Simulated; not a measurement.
Values are calculated unless marked as measured or tabulated.
Species: the mendelevium ion Md40.25+. Configuration: [Ar] 3d(3/2: 4, 5/2: 5.75) 4s2 4p6 4d10 4f14 5s1 (fractional occupations, a model configuration).

Code: a radial shooting solver on a logarithmic mesh with Libxc functionals. Model: Dirac Kohn-Sham, LDA (Slater exchange, Perdew-Wang correlation), spin-unpolarised, spherical densities, finite nucleus; Fermi nuclear charge, rms radius 5.89 fm (estimated from 0.836 A^(1/3) + 0.57 fm).

Energy parts (hartree):
total: -34906.1154
kinetic: 45437.7161
electron-nucleus: -89222.3907
Hartree: 9373.2834
exchange-correlation: -494.7241

Orbitals (lengths in bohr, moments of r in powers of bohr):
1s1/2: occ. 2; eigenvalue (hartree) -5407.859; <r^2> 0.0001992; <r^4> 1.176e-07; <1/r> 146.3
2s1/2: occ. 2; eigenvalue (hartree) -1091.183; <r^2> 0.002882; <r^4> 0.00001510; <1/r> 37.88
2p1/2: occ. 2; eigenvalue (hartree) -1059.641; <r^2> 0.001933; <r^4> 8.311e-06; <1/r> 37.99
2p3/2: occ. 4; eigenvalue (hartree) -833.2910; <r^2> 0.003084; <r^4> 0.00001875; <1/r> 25.43
3s1/2: occ. 2; eigenvalue (hartree) -321.5068; <r^2> 0.01866; <r^4> 0.0005312; <1/r> 13.65
3p1/2: occ. 2; eigenvalue (hartree) -306.7120; <r^2> 0.01653; <r^4> 0.0004393; <1/r> 13.59
3p3/2: occ. 4; eigenvalue (hartree) -252.9474; <r^2> 0.02247; <r^4> 0.0007893; <1/r> 10.25
3d3/2: occ. 4; eigenvalue (hartree) -229.6645; <r^2> 0.01661; <r^4> 0.0004840; <1/r> 10.15
3d5/2: occ. 5.75; eigenvalue (hartree) -219.3621; <r^2> 0.01815; <r^4> 0.0005680; <1/r> 9.550
4s1/2: occ. 2; eigenvalue (hartree) -121.7669; <r^2> 0.08311; <r^4> 0.009823; <1/r> 5.936
4p1/2: occ. 2; eigenvalue (hartree) -114.8006; <r^2> 0.08140; <r^4> 0.009629; <1/r> 5.844
4p3/2: occ. 4; eigenvalue (hartree) -99.63122; <r^2> 0.1048; <r^4> 0.01576; <1/r> 4.700
4d3/2: occ. 4; eigenvalue (hartree) -88.62222; <r^2> 0.1002; <r^4> 0.01507; <1/r> 4.547
4d5/2: occ. 6; eigenvalue (hartree) -85.87643; <r^2> 0.1069; <r^4> 0.01706; <1/r> 4.336
4f5/2: occ. 6; eigenvalue (hartree) -71.46903; <r^2> 0.09210; <r^4> 0.01399; <1/r> 4.131
4f7/2: occ. 8; eigenvalue (hartree) -70.66750; <r^2> 0.09495; <r^4> 0.01478; <1/r> 4.053
5s1/2: occ. 1; eigenvalue (hartree) -61.44105; <r^2> 0.2864; <r^4> 0.1107; <1/r> 3.001

The highest occupied level is 5s1/2 at -1671.9 eV. The density falls to 0.001 e/bohr^3 at r = 1.07 bohr. The electron density at the nucleus is 1.32e+07 e/bohr^3.

Run time: the run behind this needed 0.1 s of wall time on one thread of Arm Neoverse V2. The host was shared with other jobs.
